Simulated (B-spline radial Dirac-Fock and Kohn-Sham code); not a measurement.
**Auger decay of the N5 hole in Cf⁴⁺**

System: californium as Cf⁴⁺, [Rn] 5f8.

Input of the calculation (task.json; shells as n, l, electrons):

```json
{"items": [{
  "Z": 98,
  "q": 4,
  "cfg": [[1, 0, 2], [2, 0, 2], [2, 1, 6], [3, 0, 2], [3, 1, 6], [3, 2, 10], [4, 0, 2], [4, 1, 6], [4, 2, 10], [4, 3, 14], [5, 0, 2], [5, 1, 6], [5, 2, 10], [5, 3, 8], [6, 0, 2], [6, 1, 6]],
  "A": 251,
  "rrms": 5.8435,
  "do": ["binding", "quiet", "decay"],
  "holes": ["K", "L1", "L2", "L3", "M1", "M2", "M3", "M4", "M5", "N1", "N2", "N3", "N4", "N5", "N6", "N7"]
}]}
```

Launch: `python xray_run.py task.json out`

These are calculated numbers from a B-spline atomic structure program; the model is a relativistic independent-particle model: LDA orbitals of the hole state, radiative multipoles to third order, Auger rates from the Coulomb interaction with a continuum orbital, Dirac-Fock energies. Kinetic energies are configuration averages from the vacuum level; the two-hole energies are estimated from single-hole states.

```tsv
transition	kinetic energy (eV)	width (meV)	share (%)
N5-N7O3	73.72	839	14.8
N5-N6O5	191.6	760	13.4
N5-N7O4	194.2	842	14.8
N5-N7O5	207.6	1470	25.9
N5-N7P1	286.4	181	3.2
N5-N7P2	314.3	163	2.9
N5-N7P3	331.2	135	2.4
N5-O3O5	475.3	116	2.0
N5-O4O5	593.2	118	2.1
N5-O5O5	606.3	132	2.3
```

Coster-Kronig rates are the weakest part of this model and often come out 1.5 to 2.5 times too large. The listed channels hold 84 % of the non-radiative rate. Summed by principal shells, of 5.69 eV in all: NNO 74.3 %, NOO 15.3 %, NNP 9.2 %, NOP 1.2 %.
